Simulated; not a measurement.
Species: Rf2+. Configuration: [Rn] 5f12 7s2 7p2 (not the ground configuration). Calculated with a radial shooting solver on a logarithmic mesh with Libxc functionals: Dirac Kohn-Sham, PBEsol, spin-unpolarised, spherical densities, point nucleus; open shells are shared between the two j in proportion to 2j + 1.

Normalised radial functions P(r) = r R(r) (large component), r in bohr:

```
   r/bohr * 7p3/2 (the largest magnitude, 0.646, reaches the edge; | marks zero)
 0.002368                             *
 0.003796                             *
 0.006135                             |*
 0.009914                             | *
  0.01589                             |  *
  0.02569                             |  *
  0.04118                             | *
  0.06655                           * |
   0.1076                         *   |
   0.1724                             |  *
   0.2787                             |   *
   0.4503                     *       |
    0.722                             |*
    1.167                             |             *
    1.871                       *     |
    3.023  *                          |
    4.885              *              |
    7.832                           * |
```

7p3/2: eigenvalue -15.345 eV, 5 radial nodes at r = 0.0534, 0.149, 0.332, 0.713, 1.70 bohr, <r> = 3.44 bohr, 90 % of the charge inside 4.87 bohr.

Run time: the calculation behind this took 0.2 s on one thread (processor not recorded).
